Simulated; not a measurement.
Values are calculated unless marked as measured or tabulated.
At66+, configuration [Ar] 3d1 (the NIST ground configuration). Level of theory: non-relativistic Kohn-Sham, TPSS, spin-polarised, spherical densities, point nucleus; open shells are filled with parallel spins first (spin-orbit coupling, left out, can overturn this in heavy ions); meta-GGA in the generalised Kohn-Sham scheme; relativity is left out, which matters for an element this heavy (a radial shooting solver on a logarithmic mesh with Libxc functionals).

Normalised radial functions P(r) = r R(r), r in bohr:

r         2p down   3d up  3d down
0.001417   0.0235  0.0001   0.0001
0.001952   0.0436  0.0003   0.0003
0.002709   0.0813  0.0007   0.0007
0.003761   0.1499  0.0018   0.0018
0.005221   0.2716  0.0046   0.0046
0.007247   0.4806  0.0116   0.0116
0.009981   0.8125  0.0280   0.0280
0.01385    1.3315  0.0672   0.0672
0.01923    2.0512  0.1552   0.1552
0.0267     2.9033  0.3391   0.3390
0.03677    3.6445  0.6765   0.6763
0.05104    3.9335  1.2418   1.2412
0.07085    3.4177  1.9866   1.9854
0.09836    2.2062  2.6393   2.6372
0.1355     0.9738  2.7309   2.7296
0.188      0.2437  2.0088   2.0103
0.261      0.0283  0.9192   0.9216
0.3624     0.0011  0.2182   0.2194
0.499      0.0000  0.0223   0.0225

2p down: eigenvalue -19006.3 eV, 0 radial nodes, <r> = 0.0625 bohr, 90 % of the charge inside 0.101 bohr. 3d up: eigenvalue -7352.6 eV, 0 radial nodes, <r> = 0.142 bohr, 90 % of the charge inside 0.216 bohr. 3d down (empty): eigenvalue -7341.5 eV, 0 radial nodes, <r> = 0.142 bohr, 90 % of the charge inside 0.216 bohr.

The calculation behind this took 0.1 s of wall time on one thread (processor not recorded).
